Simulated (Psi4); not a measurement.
C4H9NO, triplet, at a GFN2-xTB geometry (a higher spin typed on purpose: for a closed-shell molecule this is an excited state), with bond 9-1 at 1.3 times its length. Base run: PBE0/3-21G (Psi4 1.11).

Input for Psi4:
```
memory 2 GB

molecule {
0 3
C    -1.64152590   -0.45306691   -0.65776818
N    -0.64574011    0.23343216    0.10685618
C    -0.93627875    0.37511934    1.50063280
C     0.70857036   -0.24991731   -0.25698073
C     1.83775129    0.43318640    0.50010612
O     0.88518313   -0.42430812   -1.53561110
H    -2.60817453    0.03162618   -0.51998919
H    -1.32124666   -0.41190406   -1.70258188
H    -1.76504313   -1.83312384   -0.30791013
H    -0.26404130    1.10315755    1.94950906
H    -0.84390322   -0.57533533    2.04704349
H    -1.96388122    0.72382060    1.61177281
H     2.76969741    0.15967388    0.01431978
H     1.73470914    1.52293415    0.47657954
H     1.86099316    0.08918673    1.53294838
}

set {
  basis 3-21g
  reference uks
}

energy('pbe0')
print_variables()
```

Each row names what was changed in the base input (with any setting that the change needs).

```csv
change,ΔE vs base (µEh),SCF cycles,grid points,basis functions
base,0.0,16,316058,72
level_shift = 0.3,0.0,17,316058,72
level_shift = 1.0,0.0,17,316058,72
dft_pruning_scheme = robust,0.0,16,215054,72
dft_radial_scheme = multiexp,0.1,16,336041,72
dft_nuclear_scheme = becke,-16.1,16,314078,72
scf_initial_accelerator = none,0.0,16,316058,72
puream = true,-51.5,16,316058,72
ints_tolerance = 1e-8,0.0,16,316058,72
dft_radial_points = 150,0.1,16,626606,72
d_convergence = 1e-10,0.0,27,316058,72
soscf = true,0.0,12,316058,72
scf_type = dfdirj+link,-84.3,16,316058,72
```

Open shells are given as the SCF converged; they aren't shown to be the lowest states, and a large step between rows can be another state.
